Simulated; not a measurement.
Numerical settings for neutral uranium, [Rn] 5f3 6d1 7s2. All-electron calculation, scalar-relativistic Kohn-Sham, r2SCAN, spin-polarised, spherical densities, finite nucleus; open shells are filled with parallel spins first (spin-orbit coupling, left out, can overturn this in heavy ions); meta-GGA in the generalised Kohn-Sham scheme; Fermi nuclear charge, rms radius 5.8571 fm. Program: a radial shooting solver on a logarithmic mesh with Libxc functionals. The defaults (mesh step 0.008 in ln r, mesh end at 40 bohr or more with all orbitals vanishing there, Anderson mixing 0.5 over 9 steps, residual threshold near 1e-9 with the energy settled to 1e-9 hartree or 1e-11 of itself, here a cap of 58 iterations) give E = -27964.755 hartree and 6d at -2.744 eV in 11 iterations. Run on one thread of a shared host, so times are rough (Arm Neoverse V2): 0.28 s of CPU time, 0.28 s wall, 11 iterations on 2440 mesh points. Changes against that run (0 stands for a change within the tolerance of the run):

setting	iterations	converged	E (mhartree)	e(6d) (meV)	CPU (s)
mesh step in ln r 0.2	2	no	diverged	-	0.01
mesh step in ln r 0.012	11	yes	+0.00427	0	0.19
mesh step in ln r 0.02	11	yes	+0.104	+0.0101	0.12
residual threshold 0.001	11	yes	0	0	0.28
residual threshold 1e-05	11	yes	0	0	0.28
mixing 0.01	33	yes	0	-0.397	0.72
linear mixing, mixing 0.05	58	no	+76.2	-86.5	1.3
linear mixing, mixing 0.8	58	no	+5.06e+03	+1.86e+03	2
mixing history 3	14	yes	+0.00126	+0.0377	0.34
iteration cap 8	8	no	-0.0135	+4.29	0.21

No run marked as converged misses the energy by more than 1 mhartree. A mesh that ends early acts as a hard wall.
